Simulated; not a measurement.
Input (B3LYP-D3(BJ)/def2-TZVP):

Input:
```yaml
crystal:
  periodic: [false, false, false]
  atoms:
    - {symbol: N, position_ang: [-0.90421967, -0.31295695, 0.09266071]}
    - {symbol: C, position_ang: [0.37234749, -0.15953026, -0.04036144]}
    - {symbol: O, position_ang: [1.24495073, -1.03657413, -0.08714709]}
    - {symbol: H, position_ang: [-1.39864361, 0.58385755, 0.10134269]}
    - {symbol: H, position_ang: [0.76926628, 0.94815597, -0.12901990]}
basis:
  gaussian:
    orbitals: def2-TZVP
hamiltonian:
  xc: b3lyp
  dispersion: d3bj
total_charge: -1
relax: {f_tol: 0.002, max_steps: 150}
```

Output:

```
Functional definition: B3LYP
integrals: 0.02 GiB planned
574 factors; their error is unknown
mean field: 0.25 GiB planned
mean field evaluation 1: about -4606.6430 eV, gradient 3.4e1 eV
mean field evaluation 2: about -4601.1338 eV, gradient 6.0e1 eV
mean field evaluation 4: about -4608.8349 eV, gradient 4.8e0 eV
mean field evaluation 8: about -4608.8761 eV, gradient 3.5e-1 eV
mean field -4608.87622589 eV, -169.3730772930 hartree, gradient 5.9e-5 eV, S^2 0.000000; 0 other end points of the search recorded, 0 dependent functions left out
the calculation of the forces begins
reference -4608.87642390 eV, -169.3730845695 hartree; 12, 12 occupied and 93, 93 virtual orbitals, 574 factors
relax step   1: F+E_penalty+E_count = -4608.97196192 eV  Δ(F+E_penalty+E_count) = +0.000e0 eV  max|allowed force component| = 1.507e0 eV/Å  Δτ_max = 0.0000 Å  (26 SCF iters, accepted)
these checks for a lower state are left out or cut short: starts, cluster_reference, orbital_swaps, neighbouring_geometries, increment
integrals: 0.02 GiB planned
574 factors; their error is unknown
mean field: 0.25 GiB planned
mean field evaluation 16: about -4608.8994 eV, gradient 2.1e0 eV
mean field -4608.91290645 eV, -169.3744252788 hartree, gradient 2.0e-5 eV, S^2 0.000000; 0 other end points of the search recorded, 0 dependent functions left out
the calculation of the forces begins
reference -4608.91310319 eV, -169.3744325088 hartree; 12, 12 occupied and 93, 93 virtual orbitals, 574 factors
relax step   2: F+E_penalty+E_count = -4609.00860150 eV  Δ(F+E_penalty+E_count) = -3.664e-2 eV  max|allowed force component| = 7.374e-1 eV/Å  Δτ_max = 0.0211 Å  (32 SCF iters, accepted)
these checks for a lower state are left out or cut short: starts, cluster_reference, orbital_swaps, neighbouring_geometries, increment
integrals: 0.02 GiB planned
574 factors; their error is unknown
mean field: 0.25 GiB planned
mean field -4608.92630930 eV, -169.3749178244 hartree, gradient 1.9e-5 eV, S^2 0.000000; 0 other end points of the search recorded, 0 dependent functions left out
the calculation of the forces begins
reference -4608.92650454 eV, -169.3749249993 hartree; 12, 12 occupied and 93, 93 virtual orbitals, 574 factors
relax step   3: F+E_penalty+E_count = -4609.02209231 eV  Δ(F+E_penalty+E_count) = -1.349e-2 eV  max|allowed force component| = 1.539e-1 eV/Å  Δτ_max = 0.0329 Å  (31 SCF iters, accepted)
these checks for a lower state are left out or cut short: starts, cluster_reference, orbital_swaps, neighbouring_geometries, increment
integrals: 0.02 GiB planned
574 factors; their error is unknown
mean field: 0.25 GiB planned
mean field evaluation 32: about -4608.9271 eV, gradient 3.6e-1 eV
mean field -4608.92730874 eV, -169.3749545530 hartree, gradient 2.2e-5 eV, S^2 0.000000; 0 other end points of the search recorded, 0 dependent functions left out
the calculation of the forces begins
reference -4608.92750378 eV, -169.3749617207 hartree; 12, 12 occupied and 93, 93 virtual orbitals, 574 factors
relax step   4: F+E_penalty+E_count = -4609.02308952 eV  Δ(F+E_penalty+E_count) = -9.972e-4 eV  max|allowed force component| = 7.471e-2 eV/Å  Δτ_max = 0.0094 Å  (32 SCF iters, accepted)
these checks for a lower state are left out or cut short: starts, cluster_reference, orbital_swaps, neighbouring_geometries, increment
integrals: 0.02 GiB planned
574 factors; their error is unknown
mean field: 0.25 GiB planned
mean field -4608.92764240 eV, -169.3749668148 hartree, gradient 2.2e-5 eV, S^2 0.000000; 0 other end points of the search recorded, 0 dependent functions left out
the calculation of the forces begins
reference -4608.92783764 eV, -169.3749739896 hartree; 12, 12 occupied and 93, 93 virtual orbitals, 574 factors
relax step   5: F+E_penalty+E_count = -4609.02341735 eV  Δ(F+E_penalty+E_count) = -3.278e-4 eV  max|allowed force component| = 3.649e-2 eV/Å  Δτ_max = 0.0049 Å  (32 SCF iters, accepted)
these checks for a lower state are left out or cut short: starts, cluster_reference, orbital_swaps, neighbouring_geometries, increment
integrals: 0.02 GiB planned
574 factors; their error is unknown
mean field: 0.25 GiB planned
mean field -4608.92766044 eV, -169.3749674780 hartree, gradient 2.2e-5 eV, S^2 0.000000; 0 other end points of the search recorded, 0 dependent functions left out
the calculation of the forces begins
reference -4608.92785567 eV, -169.3749746522 hartree; 12, 12 occupied and 93, 93 virtual orbitals, 574 factors
relax step   6: F+E_penalty+E_count = -4609.02343344 eV  Δ(F+E_penalty+E_count) = -1.610e-5 eV  max|allowed force component| = 1.699e-3 eV/Å  Δτ_max = 0.0006 Å  (33 SCF iters, accepted)
integrals: 0.02 GiB planned
574 factors; their error is unknown
mean field: 0.25 GiB planned
mean field evaluation 64: about -4608.9250 eV, gradient 3.2e-2 eV
mean field -4608.92766044 eV, -169.3749674780 hartree, gradient 2.2e-5 eV, S^2 0.000000; 1 other end points of the search recorded, 0 dependent functions left out
the calculation of the forces begins
reference -4608.92785567 eV, -169.3749746522 hartree; 12, 12 occupied and 93, 93 virtual orbitals, 574 factors
Total energy: -4609.02362867 eV, -169.3784942450 hartree
Atom 0 at    -0.929264    -0.323882     0.095612 Å, force     0.000137     0.001588    -0.000078 eV/Å
Atom 1 at     0.370461    -0.154672    -0.040317 Å, force    -0.000390     0.000176     0.000009 eV/Å
Atom 2 at     1.266404    -1.026308    -0.089829 Å, force    -0.000321    -0.000632     0.000067 eV/Å
Atom 3 at    -1.352115     0.605789     0.095804 Å, force     0.001191    -0.001699    -0.000042 eV/Å
Atom 4 at     0.728216     0.922025    -0.123795 Å, force    -0.000617     0.000566     0.000043 eV/Å
Dipole moment:    -0.018167     0.514609    -0.021216 e Å
```

It need not be the lowest isomer of its formula. Whether it binds its extra electron was not tested at this geometry.
